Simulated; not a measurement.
Input (PBE0/def2-TZVPD):

Input:
```yaml
crystal:
  periodic: [false, false, false]
  atoms:
    - {symbol: C, position_ang: [-1.50511922, -1.16182262, -0.60711457]}
    - {symbol: C, position_ang: [-1.05385231, 0.29549713, -0.39746207]}
    - {symbol: C, position_ang: [-2.26096424, 1.24245170, -0.46536471]}
    - {symbol: C, position_ang: [-0.31192031, 0.45872415, 0.88690108]}
    - {symbol: C, position_ang: [1.17387770, 0.61369362, 0.93121095]}
    - {symbol: C, position_ang: [1.88620200, -0.64841742, 0.50936256]}
    - {symbol: C, position_ang: [2.61184473, -0.77819012, -0.59405606]}
    - {symbol: H, position_ang: [-0.65050090, -1.83839045, -0.61166972]}
    - {symbol: H, position_ang: [-2.03508040, -1.27016876, -1.55689935]}
    - {symbol: H, position_ang: [-2.18129826, -1.47219567, 0.19335017]}
    - {symbol: H, position_ang: [-0.37257086, 0.54927699, -1.21722643]}
    - {symbol: H, position_ang: [-2.96337346, 1.02674982, 0.34386075]}
    - {symbol: H, position_ang: [-1.95192890, 2.28454016, -0.37109740]}
    - {symbol: H, position_ang: [-2.79467310, 1.12683054, -1.41158712]}
    - {symbol: H, position_ang: [-0.86033761, 0.31827014, 1.81266362]}
    - {symbol: H, position_ang: [1.48813928, 1.42590519, 0.26407860]}
    - {symbol: H, position_ang: [1.48902620, 0.88569388, 1.94259588]}
    - {symbol: H, position_ang: [1.74539540, -1.50639221, 1.16101318]}
    - {symbol: H, position_ang: [2.76520113, 0.05509250, -1.27085017]}
    - {symbol: H, position_ang: [3.08159129, -1.71683076, -0.85909487]}
basis:
  gaussian:
    orbitals: def2-TZVPD
hamiltonian:
  xc: {name: PBE0}
magnetization: {spin_polarized: true, initial_magnetization: 1}
output: {forces: true}
```

End of the output:

```
Atom 6 at     2.611845    -0.778190    -0.594056 Å, force    -0.039764     0.018042     0.082391 eV/Å
Atom 7 at    -0.650501    -1.838390    -0.611670 Å, force     0.035418    -0.030589    -0.001287 eV/Å
Atom 8 at    -2.035080    -1.270169    -1.556899 Å, force    -0.017441     0.000142    -0.028369 eV/Å
Atom 9 at    -2.181298    -1.472196     0.193350 Å, force    -0.025222    -0.008221     0.027348 eV/Å
Atom 10 at    -0.372571     0.549277    -1.217226 Å, force     0.032282     0.014950    -0.034639 eV/Å
Atom 11 at    -2.963373     1.026750     0.343861 Å, force    -0.021960    -0.009068     0.026747 eV/Å
Atom 12 at    -1.951929     2.284540    -0.371097 Å, force     0.009857     0.036185     0.003358 eV/Å
Atom 13 at    -2.794673     1.126831    -1.411587 Å, force    -0.014873    -0.007604    -0.028955 eV/Å
Atom 14 at    -0.860338     0.318270     1.812664 Å, force    -0.031018    -0.003846     0.054895 eV/Å
Atom 15 at     1.488139     1.425905     0.264079 Å, force     0.010827     0.023422    -0.021983 eV/Å
Atom 16 at     1.489026     0.885694     1.942596 Å, force     0.009238     0.005660     0.034540 eV/Å
Atom 17 at     1.745395    -1.506392     1.161013 Å, force     0.004982    -0.052657     0.034060 eV/Å
Atom 18 at     2.765201     0.055093    -1.270850 Å, force     0.007675     0.051173    -0.028921 eV/Å
Atom 19 at     3.081591    -1.716831    -0.859095 Å, force     0.021599    -0.053560    -0.001214 eV/Å
Dipole moment:    -0.028673     0.007669     0.007115 e Å
```
